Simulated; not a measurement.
`CC(F)[SiH2][CH2][InH2]` + NH₃ → `CC(N)F` + `[SiH3][CH2][InH2]` at 298.15 K and 1 bar (substitution at a C–Si bond).

Computed with an electronic-structure code on PBE0-D4/def2-TZVP structures; ΔE is electronic, products minus reactants. CCSD(T)/CBS is the MP2 limit (def2-TZVPP, def2-QZVPP) plus CCSD(T) − MP2 in def2-TZVPP, frozen cores. This one scheme is used for every species. Elements past krypton have def2 core potentials. For In outer-core shells are correlated without core-valence functions, which leaves a few kJ/mol of doubt a bond. Each species was taken in one conformer, which may not be the lowest. Close contacts that the SMILES don't draw, and that count in the energies: In···F 2.49 Å in `CC(F)[SiH2][CH2][InH2]`.

```csv
species,CCSD(T)/CBS energy (Eh),H − E (kJ/mol),S (J/(mol·K))
`CC(F)[SiH2][CH2][InH2]`,-698.84836,326.7,410.3
NH₃,-56.50880,100.5,192.4
`CC(N)F`,-234.21706,240.0,287.8
`[SiH3][CH2][InH2]`,-521.12346,184.5,351.1
```

H − E and S are ideal-gas, rigid-rotor, harmonic terms from PBE0-D4/def2-TZVP, for one conformer and one mirror image of each species. 1 Eh = 2625.50 kJ/mol, R = 8.31446 J/(mol·K).

Task: By hand: ΔE, ΔH, ΔS and ΔG.

Result: ΔE = (-234.21706) + (-521.12346) − (-698.84836) − (-56.50880) = 0.01664 Eh = 43.7 kJ/mol. Δ(H − E) = 240.0 + 184.5 − 326.7 − 100.5 = -2.7, so ΔH = 41.0 kJ/mol. ΔS = 287.8 + 351.1 − 410.3 − 192.4 = 36.2 J/(mol·K). ΔG = 41.0 − 298.15 × (36.2)/1000 = 30.2 kJ/mol.

Task: By hand: the equilibrium constant, and the temperature at which ΔG would vanish if ΔH and ΔS stayed fixed.

Result: log₁₀ K = −ΔG/(RT ln 10) = -5.3. ΔG = 0 at ΔH/ΔS = 1133 K.

ΔH outweighs TΔS. A doubt of 5 kJ/mol in ΔE shifts log₁₀ K by 0.9 here. Other conformers and mirror images would add mixing entropy, several J/(mol·K) or more a flexible species. Modes under 60 cm⁻¹, often nearly free rotors, make the harmonic entropy too high. These are equilibria of isolated gas molecules and say nothing of rates. Largest T1 diagnostic: 0.013 (customary marks: 0.02 for closed shells, 0.045 for open ones).

Wall-clock times of runs on species here (4 to 16 atoms): PBE0-D4/def2-TZVPP single point (4 runs), 0.46 to 4.9 s each on 2 threads, plus one NVIDIA H100 GPU for one of the runs; PBE0-D4/def2-TZVP relaxation (4 runs), 2.4 to 96 s each on 2 threads, plus one NVIDIA H100 GPU for one of the runs; MP2/def2-QZVPP single point (3 runs), 4.7 to 29 s each on 2 threads, plus one NVIDIA H100 GPU for one of the runs; PBE0-D4/def2-TZVP vibrational analysis (4 runs), 7.5 s to 3.3 min each on 2 threads, plus one NVIDIA H100 GPU for one of the runs. They ran on various AMD EPYC and Arm Neoverse processors. The hosts and some GPUs were shared, and the program was a development build.
